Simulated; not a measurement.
Reaction (redistribution): `CB(O)[SiH2]O` + `C[O][ZnH]` → `O[SiH2][O][ZnH]` + `CB(C)O`

Isolated molecules relaxed with PBE0-D4/def2-TZVP; ΔE leaves out vibrations. CBS: MP2 limit from def2 TZ/QZ plus the TZ coupled-cluster correction, frozen cores. Functionals use def2-TZVPP. B3LYP here is the variant with VWN-RPA as its local correlation; programs differ in this. Scalar relativity is left out up to krypton. Each species was taken in one conformer, which may not be the lowest.

| level | ΔE (kJ/mol) |
| --- | --- |
| r2SCANh-D4 | -271.9 |
| ωB97M-V | -273.3 |
| B3LYP | -261.3 |
| HF/def2-SVP | -271.4 |
| HF/def2-TZVPP | -290.1 |
| CCSD(T)/def2-TZVPP | -274.1 |
| MP2/def2-QZVPP | -287.0 |
| HF/CBS(def2) | -292.1 |

Q: What does CCSD(T)/CBS give? (An estimate is asked.)

A: the program gave: -275.7 kJ/mol. The listed levels differ from it by 3.8, 2.4, 14.4, 4.3, -14.4, 1.6, -11.3, -16.4 kJ/mol.

Q: What do rigid-rotor, harmonic-oscillator terms from PBE0-D4/def2-TZVP frequencies (298.15 K, 1 bar) make of the CCSD(T)/CBS value? (Estimate.)

A: The calculation gave: ΔZPE = -1.2 kJ/mol, ΔH = -277.1 kJ/mol, ΔS = 10 J/(mol·K), ΔG = -280.1 kJ/mol. Modes under 50 cm⁻¹ make the entropy rough.

Largest T1 diagnostic among the species: 0.017.

From PBE to PBE0 (25 % exact exchange), in def2-TZVPP and without D4, ΔE moves by −15.1 kJ/mol. Leaving LDA and LC-ωPBE aside and taking each functional with its dispersion term where it has one, the values, not all of them listed here, spread over 36.5 kJ/mol, from BHLYP-D4 to revPBE-D4. LDA lies −5.1 kJ/mol from PBE without D4. At CCSD(T), def2-SVP lies +19.9 kJ/mol from the extrapolated value and def2-TZVPP +1.6 kJ/mol.

CCSD(T)/CBS has its own doubt, a few kJ/mol, so smaller differences from it don't rank the levels.

Wall times of runs on species here (7 to 12 atoms): LC-wPBE/def2-TZVPP single point (3 runs), 1.1 to 2.7 s each; BHLYP-D4/def2-TZVPP single point (4 runs), 1.4 to 3.4 s each; wB97M-V/def2-TZVPP single point (4 runs), 4.2 to 14 s each; CCSD(T)/def2-TZVPP single point (2 runs), 80 s to 3.4 min each. They ran on 2 to 4 threads of various AMD EPYC, Arm Neoverse and Intel Xeon processors (where recorded). Some hosts were shared, so the times are rough. The program was a development build.
